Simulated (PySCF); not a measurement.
## A computed series [M(NH3)]3+

Computed with PySCF 2.14.0, r2SCAN, def2-SVP on the ligands, density fitting, scalar-relativistic core potentials, no spin-orbit coupling, vacuum. Each member is relaxed from one template within its symmetry. Distances are means of the shortest metal–ligand contacts, charges and spins Mulliken's; removal energies are rigid, with the ligand's formal charge and no counterpoise, so too large; for an anion taken off a cation in vacuum most of it is the attraction of opposite charges, and multiply charged cations can part far more cheaply with an electron moved from ligand to metal. lcecp potentials hold a fixed number of 4f electrons in the core, out of states, spins and gaps.

(1) Order these by the M–NH3 distance, lowest first.
A. Ce, lcecp-1-SVP with ECP47
B. Er, lcecp-1-SVP with ECP57
C. Ac, Stuttgart RSC 1997 with ECP60
D. Ho, lcecp-1-SVP with ECP56
E. Yb, lcecp-1-SVP with ECP59

(2) What else do they give?

One start shape was tried for each, so a minimum needn't be the lowest isomer.

## Answers

(1) E (2.267), B (2.292), D (2.306), A (2.467), C (2.555).

(2) 
```csv
metal,basis on the metal,point group,M–NH3 (Å),charge on M (e),removal of one NH3 (eV),unstable modes (below −25 cm⁻¹)
Ce,lcecp-1-SVP with ECP47,C3v,2.467,2.53,5.02,not given
Ho,lcecp-1-SVP with ECP56,C3v,2.306,2.47,5.84,not given
Er,lcecp-1-SVP with ECP57,C3v,2.292,2.46,5.93,not given
Yb,lcecp-1-SVP with ECP59,C3v,2.267,2.45,6.08,not given
Ac,Stuttgart RSC 1997 with ECP60,C3v,2.555,2.54,4.53,not given
```

Timing: 15 timed runs behind this (inputs of 5 atoms) took 0.2 to 48 s of wall time each (median 7.5 s), on 2 threads of various AMD EPYC and Arm Neoverse processors. The hosts were shared with other jobs.
